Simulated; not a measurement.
Values are calculated unless marked as measured or tabulated.
Task: Ionisation of Sg, [Rn] 5f14 6d4 7s2, to Sg+, [Rn] 5f14 6d3 7s2, under several functionals. Dirac Kohn-Sham, spin-unpolarised, spherical densities, finite nucleus; open shells fill j = l - 1/2 first; a radial shooting solver on a logarithmic mesh with Libxc functionals. The NIST Atomic Spectra Database gives 7.8 eV (semi-empirical). Rank these functionals by the error of their Delta-SCF ionisation energy: B86b exchange with PBE correlation; AM05; OLYP; exchange-only PBE; exchange-only B88; revPBE.

Result: From best to worst: OLYP 7.898 eV (+0.098); revPBE 7.994 eV (+0.194); B86b exchange with PBE correlation 8.077 eV (+0.277); AM05 8.078 eV (+0.278); exchange-only B88 7.152 eV (-0.648); exchange-only PBE 7.146 eV (-0.654). Spin polarisation and multiplet splitting are left out, so open shells lie too high by an amount that depends on their filling.

Beside tabulated values, note that spin-unpolarised runs miss the spin-polarisation part of the exchange energy of open shells.

Cost: 12 timed runs behind this took 0.23 to 0.24 s of wall time each (median 0.24 s), on one thread (processor not recorded).
